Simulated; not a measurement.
The gradient vanishes at this geometry of H5N, reached from a start meant as NH5, here in pieces H4N + H.

```xyz
6

N      0.0000    -0.2282     0.0000
H      0.0000     0.2616     0.9099
H      0.7879     0.2618    -0.4548
H      0.0000     1.9902    -0.0003
H     -0.7879     0.2618    -0.4548
H      0.0000    -1.2581    -0.0001
```
Charge 0, spin multiplicity 1.

**Question.** A frequency calculation with frozen-core MP2/def2-TZVP, restricted follows. What does it show?

**Answer.** Saddle of order 2, 576i, 576i cm⁻¹. Modes (cm⁻¹): 576i, 576i, 1011, 1326, 1326, 1408, 1610, 1610, 3204, 3314, 3314, 3425. The lowest imaginary mode moves mainly H4, H3, H5, H6. Stepping along the imaginary modes and relaxing lowers the energy by 77.1 kcal/mol: it ends as a complex of H3N + H2 (closest contact N1···H2 2.8 Å), SMILES N.[H][H], and the point group is then C3v (minimum of the loosely bound pieces). At the end point: Distances between the pieces and their soft modes are only loosely converged.
